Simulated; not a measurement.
Mo2.5+, configuration [Kr] 4d(up 3, down 0.5) (fractional occupations, a model configuration). Calculated with a radial shooting solver on a logarithmic mesh with Libxc functionals: scalar-relativistic Kohn-Sham, PBE, spin-polarised, spherical densities, finite nucleus; Fermi nuclear charge, rms radius 4.4091 fm.

Radial electron density D(r) = 4 pi r^2 rho(r):

```
   r/bohr * D(r) (the largest magnitude, 65.3, reaches the edge; | marks zero)
 0.002688 |   *
 0.003528 |     *
 0.004593 |        *
 0.006029 |             *
 0.007914 |                   *
  0.01031 |                          *
  0.01353 |                                  *
  0.01775 |                                        *
  0.02312 |                                            *
  0.03035 |                                           *
  0.03951 |                                       *
  0.05186 |                                     *
  0.06808 |                                          *
  0.08864 |                                                   *
   0.1164 |                                                      *
   0.1527 |                                             *
   0.1989 |                                  *
    0.261 |                                    *
   0.3426 |                                         *
   0.4461 |                                 *
   0.5856 |                *
   0.7686 |         *
    1.001 |         *
    1.314 |       *
    1.724 |   *
    2.245 |*
    2.947 *
    3.869 *
    5.037 *
```

D(r) has 4 maxima, at r = 0.0246, 0.109, 0.340, 0.993 bohr, and minima at 0.0498, 0.219, 0.846 bohr, inside which lie 2.04, 11.06, 29.31 electrons.

Run time: the calculation behind this needed 0.15 s of wall time on one thread (processor not recorded).
